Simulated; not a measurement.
`Cl[SiH2]CI` + `C=CCN` → `C=CCN[SiH2]Cl` + `CI`  (ligand exchange at the Si–C bond)

Isolated molecules relaxed with PBE0-D4/def2-TZVP; ΔE leaves out vibrations. CCSD(T)/CBS is the MP2 limit (def2-TZVPP, def2-QZVPP) plus CCSD(T) − MP2 in def2-TZVPP, frozen cores. DFT in def2-TZVPP. Elements past krypton have def2 core potentials. For I outer-core shells are correlated without core-valence functions, which leaves a few kJ/mol of doubt a bond. Each species was taken in one conformer, which may not be the lowest.

```
        species  PBE-D4 energy (Eh)
   `Cl[SiH2]CI`         -1087.60363
        `C=CCN`          -173.08920
`C=CCN[SiH2]Cl`          -923.15604
           `CI`          -337.56422
```

Work out ΔE.

ΔE = (-923.15604) + (-337.56422) − (-1087.60363) − (-173.08920) = -0.02743 Eh = -72.0 kJ/mol. CCSD(T)/CBS gives -71.7 kJ/mol.

Largest T1 diagnostic among the species: 0.010.

In def2-TZVPP, CCSD(T) changes the Hartree–Fock value by +10.1 kJ/mol (the triples alone add +1.1 kJ/mol) and MP2 changes it by +9.7 kJ/mol.

Wall-clock time of a run on species here: CCSD(T)/def2-QZVPP single point, 63 s. It ran on 4 threads of Arm Neoverse V1. Shared host; development build.
